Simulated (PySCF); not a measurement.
Run record: geometry optimisation, `[H][In]([H])[CH2]CC` (InH2(nPr)).

Method: PBE0-D3(BJ)/def2-SVP geometry optimisation, gas phase, def2 core potentials past Kr (PySCF 2.14.0). Start geometry: GFN2-xTB. The input is one job of a driver script: a line of settings, then coordinates in Å.

Input:
```
{"job": {"xc": "PBE0", "basis": "def2-SVP", "d3": "d3bj", "grid": 1, "maxiter": 30, "shake": 0.03, "kind": "geom"}, "charge": 0, "multiplicity": 1}
In     1.293930     2.007190     0.786070
H      2.958920     2.222920     0.795050
H      0.428580     3.659760     0.697060
C      0.214260     0.150380     0.757360
C     -0.209540    -0.329590    -0.687770
C     -0.981670    -1.614720    -0.665710
H     -0.783670     0.266630     1.335590
H      0.772400    -0.591860     1.260960
H      0.724550    -0.419820    -1.163440
H     -0.808360     0.447650    -1.134840
H     -1.940290    -1.529990    -0.100930
H     -1.165280    -1.942130    -1.657620
H     -0.473200    -2.378540    -0.199590
```

Output:
```
step   0  E = -309.57495937  max force = 0.064334
step   1  E = -309.59384087  max force = 0.016323
step   2  E = -309.59451140  max force = 0.003525
step   3  E = -309.59461841  max force = 0.000876
step   4  E = -309.59463814  max force = 0.000400
step   5  E = -309.59465285  max force = 0.000378
optimisation converged
```

Energies in Eh; «max force» is the largest Cartesian gradient component in Eh/bohr.

Give the first gradient maximum in eV/Å.

With 1 Eh/bohr = 51.422 eV/Å, 3.308 eV/Å.

How much energy does the optimisation release, in kJ/mol?

E(step 0) − E(last step) = 0.019693 Eh, which is 51.7 kJ/mol.

In short: final energy -309.59465 Eh after 5 steps; dipole 0.80 D.

Where do the atoms end?

0.069 Å rms from the input after alignment:
```
atom  x, y, z in Å
In1    1.2517    2.0695    0.7711
H2     2.9919    2.1132    0.8176
H3     0.3754    3.5729    0.6877
C4     0.1650    0.1786    0.7620
C5    -0.1970   -0.2988   -0.6450
C6    -0.9735   -1.6099   -0.6506
H7    -0.7515    0.3155    1.3609
H8     0.7747   -0.5810    1.2782
H9     0.7178   -0.4239   -1.2520
H10   -0.7930    0.4716   -1.1667
H11   -1.9220   -1.5089   -0.0989
H12   -1.2130   -1.9374   -1.6746
H13   -0.3958   -2.4136   -0.1674
```

How long does this job take on one thread of an Arm Neoverse V2, shared host? And the peak memory of the process?

About 28 s, with 0.45 GiB resident at the peak, the Python interpreter and its libraries included.
Labels such as C1 count atoms from 1, the log's own numbers from 0.
